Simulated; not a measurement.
Gas-phase electronic energies from the program, PBE0-D4/def2-TZVP geometries. CCSD(T)/CBS is the MP2 limit (def2-TZVPP, def2-QZVPP) plus CCSD(T) − MP2 in def2-TZVPP, frozen cores. This one scheme is used for every species. DFT in def2-TZVPP. B3LYP here is the variant with VWN-RPA as its local correlation; programs differ in this. Each species was taken in one conformer, which may not be the lowest.

Reaction (ligand exchange at a B–N bond): `CBN` + `CCS` → `CBSCC` + NH₃

`CBN`:

Cartesian coordinates in Å:
```
C 0.293 0.015 -1.139
B -0.015 0.489 0.324
N -0.394 -0.403 1.323
H 1.314 0.293 -1.422
H -0.359 0.531 -1.853
H 0.181 -1.061 -1.297
H 0.067 1.648 0.630
H -0.596 -0.120 2.266
H -0.492 -1.393 1.168
```

`CCS`:

```xyz
9

C     0.395   -0.547   -0.688
C     0.113    0.050    0.675
S    -1.536    0.786    0.835
H    -0.351   -1.300   -0.946
H     1.383   -1.016   -0.704
H     0.377    0.222   -1.464
H     0.134   -0.721    1.449
H     0.863    0.794    0.949
H    -1.379    1.732   -0.106
```

`CBSCC`:

Cartesian coordinates in Å:
```
C -1.845 -1.277 1.875
B -1.250 -0.342 0.776
S 0.448 -0.489 0.306
C 0.686 0.779 -0.981
C 2.114 0.756 -1.483
H -1.139 -1.990 2.304
H -2.694 -1.835 1.464
H -2.262 -0.671 2.689
H -1.919 0.488 0.228
H 0.436 1.748 -0.549
H -0.018 0.575 -1.788
H 2.821 0.957 -0.675
H 2.366 -0.215 -1.914
H 2.256 1.517 -2.254
```

NH₃:

Cartesian coordinates in Å:
```
N -0.221 0.115 0.132
H 0.280 -0.531 0.730
H -0.503 -0.401 -0.692
H 0.443 0.817 -0.170
```

CCSD(T)/CBS gives +0.38 eV.

Q: Another level gave +0.41 eV. Which?
A. B3LYP/def2-TZVPP
B. HF/def2-TZVPP
C. SCS-MP2/def2-TZVPP
D. r2SCAN-D4/def2-TZVPP

A: C. SCS-MP2/def2-TZVPP 0.41, B3LYP 0.48, r2SCAN-D4 0.37, HF/def2-TZVPP 0.54 eV.

Largest T1 diagnostic among the species: 0.012.

The D4 term adds −0.05 eV with B3LYP and −0.03 eV with PBE0; it sums over pairs of atoms, weighted by their polarisabilities, and B3LYP, whose exchange is more repulsive, gets the larger term. In def2-TZVPP, CCSD(T) changes the Hartree–Fock value by −0.14 eV (the triples alone add −0.04 eV) and MP2 changes it by −0.17 eV.

CCSD(T)/CBS has its own doubt, a few kJ/mol and more with outer-core shells, so smaller differences from it don't rank the levels.

Wall times of runs on species here (4 to 14 atoms): PBE0-D4/def2-TZVPP single point (4 runs), 0.46 to 4.2 s each on 2 to 4 threads; r2SCAN-D4/def2-TZVPP single point (4 runs), 1.4 to 7 s each on 2 to 4 threads; CCSD(T)/def2-QZVPP single point, 10 s on 2 threads; MP2/def2-QZVPP single point (3 runs), 9.5 to 37 s each on 2 to 4 threads; CCSD(T)/def2-TZVPP single point (4 runs), 1.6 s to 5.7 min each on 2 to 4 threads; PBE0-D4/def2-TZVP vibrational analysis (3 runs), 7.5 to 65 s each on 2 to 4 threads. They ran on various AMD EPYC, Arm Neoverse and Intel Xeon processors (where recorded). Some hosts were shared, and the program was a development build.
